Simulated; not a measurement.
Values are calculated unless marked as measured or tabulated.
Task: Po8+, 76 electrons, occupied as [Xe] 4f14 5d8. Code: a radial shooting solver on a logarithmic mesh with Libxc functionals. Model: Dirac Kohn-Sham, PBE, spin-unpolarised, spherical densities, finite nucleus; open shells fill j = l - 1/2 first; Fermi nuclear charge, rms radius 5.5628 fm.

Spin-orbit splittings of the eigenvalues, e(l+1/2) - e(l-1/2), with zeta = 2 splitting/(2l+1) and mean radii in bohr:

| shell | occ. | splitting (eV) | zeta (eV) | <r> j=l-1/2 | <r> j=l+1/2 |
|---|---|---|---|---|---|
| 2p | 6 | 2456 | 1637 | 0.05291 | 0.06208 |
| 3p | 6 | 551.9 | 367.9 | 0.1587 | 0.1754 |
| 3d | 10 | ? | ? | 0.1521 | 0.1571 |
| 4p | 6 | 137.0 | 91.35 | 0.3703 | 0.4050 |
| 4d | 10 | 25.59 | 10.24 | 0.4075 | 0.4185 |
| 4f | 14 | 6.005 | 1.716 | 0.4248 | 0.4308 |
| 5p | 6 | 28.21 | 18.81 | 0.8471 | 0.9260 |
| 5d | 8 | 4.033 | 1.613 | 1.072 | 1.099 |

Estimate the 3d splitting.

Result: 116.6 eV (zeta = 46.63 eV).

Time and hardware: the calculation behind this took 0.12 s on one thread (processor not recorded).
